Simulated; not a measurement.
Reactions of `[SiH3][SiH2]S`.

Program: an electronic-structure code. Geometries: PBE0-D4/def2-TZVP. ΔE: electronic, gas phase. CCSD(T)/CBS adds triple-zeta CCSD(T) − MP2 to the extrapolated MP2 energy (def2 sets, frozen cores). This one scheme is used for every species. Open shells (•) are unrestricted, without spin–orbit coupling. def2 core potentials past Kr. For Ga, Hf, Se outer-core shells are correlated without core-valence functions, which leaves a few kJ/mol of doubt a bond. Scalar relativity is left out up to krypton. One conformer a species, not always the lowest.

Problem. Order these by ΔE at CCSD(T)/CBS, lowest first. (Best estimate.)
A. `[SiH3][SiH2]S` + `[OH][Ga]([Cl])[Cl]` → `[SiH3][O][Ga]([Cl])[Cl]` + `[SiH3]S`
B. `[SiH3][SiH2]S` + `[OH][Hf]([Cl])([Cl])[Cl]` → `[SiH3][O][Hf]([Cl])([Cl])[Cl]` + `[SiH3]S`
C. `[SiH3][SiH2]S` → `[SiH3]`• + `[SiH2]S`•
D. `[SiH3][SiH2]S` + `BBO` → `B[SiH2][SiH3]` + `OBS`
E. `[SiH3][SiH2]S` + H₂Se → `S[SiH2][SeH]` + SiH₄
F. `[SiH3][SiH2]S` + `NBO` → `NBO[SiH3]` + `[SiH3]S`
G. `[SiH3][SiH2]S` + `CC1[SiH2][SiH2]1` → `[SiH3]CC1[SiH2][SiH2]1` + `[SiH3]S`

Solution. B (-26.2 kcal/mol), A (-22.8 kcal/mol), F (-20.7 kcal/mol), E (-15.5 kcal/mol), D (-7.2 kcal/mol), G (+1.8 kcal/mol), C (+78.2 kcal/mol).

Largest T1 diagnostic: 0.016, for `[SiH2]S`•.

Wall times of runs on species here: PBE0-D4/def2-TZVP vibrational analysis (16 runs), 4.5 s to 2.8 min each. They ran on 2 to 4 threads of various AMD EPYC and Arm Neoverse processors (where recorded), plus one NVIDIA H100 GPU for one of the runs. Some shared hosts and GPUs; development build.
